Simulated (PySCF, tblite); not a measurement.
Isomers of C5H12N2, one GFN2-xTB conformer each. Single-point energies are computed at PBE0/pcSseg-1 (PySCF, gas phase, no added dispersion term), electronic only.

Problem. Rank them by PBE0/pcSseg-1 energy, lowest first (kJ/mol).
A. `[CH3:1][C@H:2]1[CH2:3][CH2:4][N:5]([CH3:6])[NH:7]1` with C1–C2–C3–C4 123°, C2–C3–C4–N5 19°, C3–C4–N5–C6 88°, C4–N5–N7–C2 34°
B. `[CH3:1]/[CH:2]=[N:3]\[N:4]([CH3:5])[CH2:6][CH3:7]` with C2–N3–N4–C5 -171°, N3–N4–C6–C7 -80°
C. `[CH3:1][CH2:2][N:3]([NH2:4])[CH:5]1[CH2:6][CH2:7]1` with C1–C2–N3–N4 163°, C2–N3–N4–H 78° and -163°, C2–N3–C5–C6 94°
D. `[CH3:1][CH2:2][NH:3][NH:4][CH:5]1[CH2:6][CH2:7]1` with C1–C2–N3–N4 68°, C2–N3–N4–C5 -159°, N3–N4–C5–C6 -88°
E. `[CH3:1][C:2]([CH3:3])([CH3:4])/[CH:5]=[N:6]/[NH2:7]` with C5–N6–N7–H 18° and 154°
F. `[CH3:1][C:2]([CH3:3])=[N:4][N:5]([CH3:6])[CH3:7]` with C2–N4–N5–C6 -21°
G. `[CH3:1][CH2:2][CH2:3]/[CH:4]=[N:5]/[NH:6][CH3:7]` with C1–C2–C3–C4 -65°, C2–C3–C4–N5 116°, C4–N5–N6–C7 -158°
H. `[CH2:1]=[CH:2][CH:3]([CH2:4][NH2:5])[CH2:6][NH2:7]` with C1–C2–C3–C4 -110°, C2–C3–C4–N5 -58°, C3–C4–N5–H -173° and 69°, C2–C3–C6–N7 62°, C3–C6–N7–H 50° and -67°

Solution. E (0.0), H (2.8), A (12.4), G (24.0), F (53.8), B (64.4), C (89.8), D (100.2).

As drawn, the lowest has a C=N bond and a quaternary carbon, which the highest lacks; the highest has a three-membered ring, which the lowest lacks. Neighbours about 10 kJ/mol apart or less (CC(C)(C)/C=N/N and C=CC(CN)CN; C=CC(CN)CN and C[C@H]1CCN(C)N1; CCN(N)C1CC1 and CCNNC1CC1) can change places with a better method, another conformer or zero-point energy. GFN2-xTB itself gives, in the same order: 53.1, 112.6, 0.0, 53.7, 37.2, 49.4, 112.8, 123.6. GFN2-xTB puts C[C@H]1CCN(C)N1 lowest instead; measured from each level's own lowest isomer, the values differ by up to 109.8 kJ/mol (C=CC(CN)CN: 112.6 against 2.8).

Problem. Which frontier levels, dipoles and rotational constants go with these structures?

Solution. 
```json
{"SMILES": "CC(C)(C)/C=N/N", "HOMO (eV, PBE0/pcSseg-1)": "-6.36", "LUMO (eV)": "0.59", "dipole (D)": "1.77", "A, B, C (MHz)": "4385, 1553, 1530"}
{"SMILES": "C=CC(CN)CN", "HOMO (eV, PBE0/pcSseg-1)": "-6.00", "LUMO (eV)": "0.22", "dipole (D)": "2.80", "A, B, C (MHz)": "3046, 2110, 1597"}
{"SMILES": "C[C@H]1CCN(C)N1", "HOMO (eV, PBE0/pcSseg-1)": "-6.28", "LUMO (eV)": "1.28", "dipole (D)": "1.69", "A, B, C (MHz)": "4864, 2134, 1800"}
{"SMILES": "CCC/C=N/NC", "HOMO (eV, PBE0/pcSseg-1)": "-5.95", "LUMO (eV)": "0.56", "dipole (D)": "1.63", "A, B, C (MHz)": "6493, 1110, 1024"}
{"SMILES": "CC(C)=NN(C)C", "HOMO (eV, PBE0/pcSseg-1)": "-5.57", "LUMO (eV)": "0.85", "dipole (D)": "1.77", "A, B, C (MHz)": "4552, 1760, 1318"}
{"SMILES": "C/C=N\\N(C)CC", "HOMO (eV, PBE0/pcSseg-1)": "-5.64", "LUMO (eV)": "0.89", "dipole (D)": "1.98", "A, B, C (MHz)": "3466, 2125, 1481"}
{"SMILES": "CCN(N)C1CC1", "HOMO (eV, PBE0/pcSseg-1)": "-6.38", "LUMO (eV)": "1.52", "dipole (D)": "1.58", "A, B, C (MHz)": "3529, 2310, 1525"}
{"SMILES": "CCNNC1CC1", "HOMO (eV, PBE0/pcSseg-1)": "-6.11", "LUMO (eV)": "1.35", "dipole (D)": "1.65", "A, B, C (MHz)": "7556, 1229, 1143"}
```

Problem. What happens when harmonic zero-point energies from GFN2-xTB frequencies are added?

Solution. 
```csv
SMILES,ZPE (kJ/mol),electronic (kJ/mol),with ZPE (kJ/mol)
CC(C)(C)/C=N/N,436.9,0.0,0.0
C=CC(CN)CN,441.8,2.8,7.7
C[C@H]1CCN(C)N1,446.7,12.4,22.1
CCC/C=N/NC,437.6,24.0,24.6
CC(C)=NN(C)C,435.0,53.8,51.9
C/C=N\N(C)CC,436.9,64.4,64.4
CCN(N)C1CC1,441.0,89.8,93.9
CCNNC1CC1,441.4,100.2,104.7
```

The zero-point energies span 11.7 kJ/mol. The order is unchanged.

Problem. As an exercise, what shares would exp(−E/RT) give at 500 K from these electronic energies alone (no entropy, no degeneracies)?

Solution. RT = 4.157 kJ/mol: CC(C)(C)/C=N/N 64.0 %, C=CC(CN)CN 32.6 %, C[C@H]1CCN(C)N1 3.3 %, CCC/C=N/NC 0.2 %, CC(C)=NN(C)C under 0.1 %, C/C=N\N(C)CC under 0.1 %, CCN(N)C1CC1 under 0.1 %, CCNNC1CC1 under 0.1 %.

Wall-clock times with 19 atoms in the input, where recorded: PBE0/pcSseg-1 NMR shielding in PySCF (8 runs), 23 s to 1.7 min each. They ran on one thread of various Arm Neoverse and Intel Xeon processors (where recorded). Each time covers all that its run computed. Some hosts were shared, so the times are rough.
